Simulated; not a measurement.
Results of a calculation; reference values are marked as such.
Be IV, 1 electrons, occupied as 2p1 (not the ground configuration).

Code: a radial shooting solver on a logarithmic mesh with Libxc functionals. Model: scalar-relativistic Kohn-Sham, r2SCAN, spin-polarised, spherical densities, finite nucleus; open shells are filled with parallel spins first; meta-GGA in the generalised Kohn-Sham scheme; Fermi nuclear charge, rms radius 2.519 fm.

Energy parts (hartree):
total: -1.95035
kinetic: 1.93793
electron-nucleus: -3.93764
Hartree: 0.35803
exchange-correlation: -0.30867

Orbitals (lengths in bohr, moments of r in powers of bohr; <r^-3> diverges for s and p1/2):
orbital  occ.  eigenvalue (hartree)  <r^-3>
1s up       0              -7.51015       -
2p up       1              -1.71072   2.534

The highest occupied level is 2p up at -46.551 eV. The configuration is held as typed, so some empty levels lie below it. The density falls to 0.001 e/bohr^3 at r = 2.51 bohr.

Timing: the run behind this took 0.04 s on one thread (processor not recorded).
